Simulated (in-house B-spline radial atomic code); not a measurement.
Whole-atom quantities along the 70-electron series, configuration [Xe] 4f14 5d2. Breit and QED terms are first order and not part of the total energy; the density at the nucleus is averaged over the nuclear charge. Computed with an all-electron radial atomic-structure program (B-spline basis): Dirac-Hartree-Fock, average of the configuration, finite nuclei.

```csv
ion,Z,E/Z² (Eh),Σ<r²> (bohr²),n(0)/Z³ (bohr⁻³),Lamb diamagnetic shielding (ppm),repulsion over attraction,Breit energy (eV),self-energy (eV),vacuum polarisation (eV),Dirac less non-relativistic energy (Eh)
Hf2+,72,-2.9105,40.045,2.9851,9255.98,0.14883,417,343.15,-60.097,-767.44
Ta3+,73,-2.9302,34.808,3.1035,9453.62,0.14775,437.51,361.71,-64.262,-816.78
W4+,74,-2.9498,31.121,3.226,9652.5,0.14659,458.77,381.11,-68.685,-868.67
Re5+,75,?,?,?,?,?,?,?,?,?
Os6+,76,?,?,?,?,?,?,?,?,?
Ir7+,77,-3.0082,23.913,3.636,10258.9,0.14281,527.22,444.64,-83.681,-1040.86
Pt8+,78,-3.0275,22.203,3.7848,10464.8,0.14148,551.66,467.72,-89.311,-1104.14
Au9+,79,-3.0467,20.709,3.9455,10672.8,0.14013,576.94,491.83,-95.297,-1170.57
Hg10+,80,-3.0659,19.389,4.1097,10883,0.13877,603.09,517.01,-101.65,-1240.26
Tl11+,81,-3.085,18.211,4.2883,11095.5,0.13739,630.12,543.3,-108.41,-1313.38
Pb12+,82,-3.104,17.153,4.472,11310.5,0.13601,658.06,570.76,-115.58,-1390.04
Bi13+,83,-3.1231,16.196,4.6679,11528,0.13461,686.94,599.44,-123.2,-1470.41
Po14+,84,-3.142,15.326,4.866,11748.2,0.13322,716.77,629.37,-131.29,-1554.59
At15+,85,?,?,?,?,?,?,?,?,?
Rn16+,86,-3.1799,13.802,5.2743,12197,0.13042,779.4,693.21,-148.97,-1735.01
Fr17+,87,-3.1989,13.131,5.5232,12426.2,0.12901,812.27,727.26,-158.72,-1831.8
```

Q: Fill in the row of Re5+.

A: E/Z² (Eh): -2.9693; Σ<r²> (bohr²): 28.249; n(0)/Z³ (bohr⁻³): 3.3574; Lamb diamagnetic shielding (ppm): 9852.9; repulsion over attraction: 0.14537; Breit energy (eV): 480.8; self-energy (eV): 401.37; vacuum polarisation (eV): -73.387; Dirac less non-relativistic energy (Eh): -923.25.

Q: Fill in the row of Os6+.

A: E/Z² (Eh): -2.9888; Σ<r²> (bohr²): 25.897; n(0)/Z³ (bohr⁻³): 3.4869; Lamb diamagnetic shielding (ppm): 10054.9; repulsion over attraction: 0.14411; Breit energy (eV): 503.61; self-energy (eV): 422.54; vacuum polarisation (eV): -78.371; Dirac less non-relativistic energy (Eh): -980.58.

Q: Fill in the row of At15+.

A: E/Z² (Eh): -3.161; Σ<r²> (bohr²): 14.531; n(0)/Z³ (bohr⁻³): 5.1029; Lamb diamagnetic shielding (ppm): 11971.5; repulsion over attraction: 0.13181; Breit energy (eV): 747.6; self-energy (eV): 660.62; vacuum polarisation (eV): -139.94; Dirac less non-relativistic energy (Eh): -1642.92.

Q: With what power of Z does the column «Breit energy (eV)» change over this range?

A: A fit of the logarithm of its size against log Z from Z = 72 to 87 has slope 3.52.

Time and hardware: 32 timed runs behind this needed 0.07 to 2.3 s of wall time each (median 0.66 s), on one thread (processor not recorded).
